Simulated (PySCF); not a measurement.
C4H8BN, SMILES CB1C=N[C@H]1C.

Coordinates come from a PBE0-D3(BJ)/def2-SVP optimisation. The structure was generated by enumeration; whether it is a known compound was not checked.

Two levels are set side by side: TDA-PBE/def2-SVPD (PySCF) and TDA-ωB97X/def2-SVPD (PySCF). Vertical, same geometry. The lowest singlet is HOMO→LUMO 97 % with PBE and HOMO→LUMO 87 % with the other functional; states are paired by order. Differences are taken from unrounded values.

| quantity | TDA-ωB97X | TDA-PBE | TDA-PBE minus TDA-ωB97X |
|---|---|---|---|
| lowest singlet excitation (eV) | 4.07 | 3.75 | -0.32 |
| lowest triplet excitation (TDA) (eV) | 3.15 | 2.85 | -0.31 |

Functionals without exact exchange tend to place singlet excitations lower, as here. Differences between two approximate levels are no errors against the true value.

Rough cost on one machine, each run with all the roots and properties that it gave: TDA-ωB97X against TDA-PBE about 4 times.
